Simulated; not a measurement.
Two isomers of CH5BO2S: A = `COB(O)S`, B = `BSC(O)O`.

Isolated molecules relaxed with PBE0-D4/def2-TZVP; ΔE leaves out vibrations. CCSD(T)/CBS adds triple-zeta CCSD(T) − MP2 to the extrapolated MP2 energy (def2 sets, frozen cores). This one scheme is used for every species. Functionals use def2-TZVPP. B3LYP here is the variant with VWN-RPA as its local correlation; programs differ in this. One conformer a species, not always the lowest.

A:

```xyz
10

C    -0.407   -1.490   -0.426
O    -0.161   -0.160   -0.834
B     0.194    0.812    0.046
O     0.418    2.074   -0.409
S     0.376    0.453    1.827
H    -1.238   -1.535    0.284
H     0.480   -1.931    0.036
H    -0.667   -2.066   -1.314
H     0.290    2.132   -1.361
H     0.715    1.711    2.150
```

B:

Z-matrix (Å, degrees):
```
C
S 1 1.873
O 1 1.364 2 112.1
O 1 1.388 2 109.4 3 120.3
H 1 1.094 2 105.6 3 -117.1
B 2 1.753 1 103.2 3 120.6
H 3 0.965 1 108.2 2 76.0
H 4 0.962 1 109.2 2 47.1
H 6 1.195 2 120.4 1 -0.0
H 6 1.191 2 117.0 1 179.6
```

Task: Which is lower in electronic energy at CCSD(T)/CBS, and by how much? (Estimate.)

Result: the program gave: A, by 78.6 kcal/mol.

Task: Give E(B) − E(A) in kcal/mol with PBE0-D4, CCSD(T)/def2-TZVPP, CCSD/def2-TZVPP, ωB97M-V, B3LYP-D4, B2PLYP, B3LYP. (Estimate.)

Result: The calculation gave: PBE0-D4 76.3, CCSD(T)/def2-TZVPP 78.9, CCSD/def2-TZVPP 80.3, ωB97M-V 78.5, B3LYP-D4 78.3, B2PLYP 79.3, B3LYP 78.4. None reverses the order clearly.

Largest T1 diagnostic: 0.014.

In def2-TZVPP, CCSD(T) changes the Hartree–Fock value by −4.5 kcal/mol (the triples alone add −1.4 kcal/mol) and MP2 changes it by −3.2 kcal/mol. From PBE to PBE0 (25 % exact exchange), in def2-TZVPP and without D4, E(B) − E(A) moves by +2.9 kcal/mol.

Wall times of runs on species here (10 atoms): PBE0-D4/def2-TZVPP single point (2 runs), 2.6 to 4.3 s each on 2 to 4 threads; CCSD(T)/def2-TZVPP single point (2 runs), 12 s to 2 min each on 2 to 4 threads, plus one NVIDIA H100 GPU for one of the runs. They ran on AMD EPYC 7R13 or Arm Neoverse V1. The hosts and some GPUs were shared with other jobs. The program was a development build.
